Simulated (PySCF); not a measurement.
C3H8GeO, SMILES C/C=C/[O][GeH3].

Geometry: B3LYP-D3(BJ)/def2-SVP. The structure was generated by enumeration; whether it is a known compound was not checked. One conformer was computed; it need not be the lowest.

Two levels are set side by side: PBE/def2-TZVP (PySCF) and HF/def2-TZVP (PySCF). Same geometry, gas phase. Differences are taken from unrounded values.

| quantity | PBE |
|---|---|
| orbital gap (eV) | 4.30 |
| highest occupied level (eV) | -5.08 |
| lowest empty level (eV) | -0.78 |
| dipole moment (D) | 1.38 |
| mean polarisability (bohr³) | 77.1 |

### Question
These are the PBE values. What does HF give? (The exact figures need the calculation; the answer reports its results.)

### Answer

| quantity | HF | PBE minus HF |
|---|---|---|
| orbital gap (eV) | 12.08 | -7.77 |
| highest occupied level (eV) | -8.76 | 3.68 |
| lowest empty level (eV) | 3.31 | -4.09 |
| dipole moment (D) | 1.64 | -0.26 |
| mean polarisability (bohr³) | 69.0 | 8.1 |

PBE's occupied levels lie high since its potential decays too fast outside the molecule; exact exchange lowers them and widens the gap. PBE's more diffuse valence density responds more strongly to a field. Differences between two approximate levels are no errors against the true value.

Rough cost on one machine, each run with all the roots and properties that it gave: HF against PBE about 1/3.
